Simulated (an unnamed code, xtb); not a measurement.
**C5H11AlO: 5 structures ranked**

5 gas-phase structures of C5H11AlO, from a drawn sample of its isomers (lower ones may exist). Each was relaxed with GFN2-xTB; where two conformers were screened, the lower at r2SCAN-D4/def2-SVP is listed:

A. `C[C@@H]1CC[C@H]1[O][AlH2]`, a singlet
B. `CC[O][AlH][CH]1CC1`, a singlet
C. `[AlH2][O]CCC1CC1`, a singlet
D. `C[O][Al]1[CH2]CC[CH2]1`, a singlet
E. `C[C@@H]1CCC[O][AlH]1`, a singlet

Make a reasoned guess at their ranking by r2SCAN-D4/def2-SVP single-point energy.

Calculated order at r2SCAN-D4/def2-SVP: D (0.0), E (0.9), B (20.9), A (23.3), C (28.0) kcal/mol. Less than 1 kcal/mol parts D and E, so the order within that pair means little.

Energies above the lowest of each column, in kcal/mol; the last columns are at B3LYP/def2-SVP geometries and were run for some of them only (a dash: not run or not comparable):

| structure | GFN2-xTB | HF/STO-3G | r2SCAN-D4/def2-SVP | B3LYP/def2-SVP | CCSD(T)/def2-SVP + ΔMP2/def2-TZVPP |
| --- | --- | --- | --- | --- | --- |
| D | 28.9 | 9.3 | 0.0 | 0.0 | 0.7 |
| E | 19.8 | 0.0 | 0.9 | 0.4 | 0.0 |
| B | 28.4 | 46.2 | 20.9 | 17.7 | 19.4 |
| A | 0.0 | 35.7 | 23.3 | – | – |
| C | 11.1 | 58.7 | 28.0 | – | – |

CCSD(T)/def2-SVP + ΔMP2/def2-TZVPP puts E lowest of those it was run on, with D within 1 kcal/mol; GFN2-xTB picks A. CCSD(T)/def2-SVP + ΔMP2/def2-TZVPP orders those it was run on as E (0.0), D (0.7), B (19.4) kcal/mol. Less than 1 kcal/mol parts E and D, so the order within that pair means little. Flexible structures stand in one conformer each, not always the lowest. D keeps a small imaginary mode. Frequencies (GFN2-xTB) were run for B, D, E alone. ΔMP2 is the change of the MP2 energy from the smaller to the larger basis.

Over these structures GFN2-xTB departs from r2SCAN-D4/def2-SVP by 18.5 kcal/mol on average once a common shift is removed. The r2SCAN-D4/def2-SVP energy: about 2.6 s on a shared host (unnamed code, xtb 6.7.1).

Hardware used for the timed runs behind this: 4 threads of Arm Neoverse V1. The machines were shared, and the unnamed code was a development build.
